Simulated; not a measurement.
System: C$_{2}$Si (charge 0, singlet). SMILES: [C]1[C][Si]1

Atoms: Si1, C2, C3. Bonds: Si1-C2, Si1-C3, C2-C3.

Optimised bond lengths (Å) and angles (degrees) at several levels: HF/def2-TZVP with the program; PBE/def2-TZVP with the program; wB97X-V/def2-TZVP with the program.

```tsv
coordinate	HF/def2-TZVP	PBE/def2-TZVP	wB97X-V/def2-TZVP
Si1-C2	1.836	?	1.833
C2-C3	1.246	?	1.262
C2-Si1-C3	39.7	?	40.2
Si1-C2-C3	70.2	?	69.9
```

Question: Complete the blanks.

Answer: 
- Si1-C2, PBE/def2-TZVP: 1.851
- C2-C3, PBE/def2-TZVP: 1.274
- C2-Si1-C3, PBE/def2-TZVP: 40.2
- Si1-C2-C3, PBE/def2-TZVP: 69.9
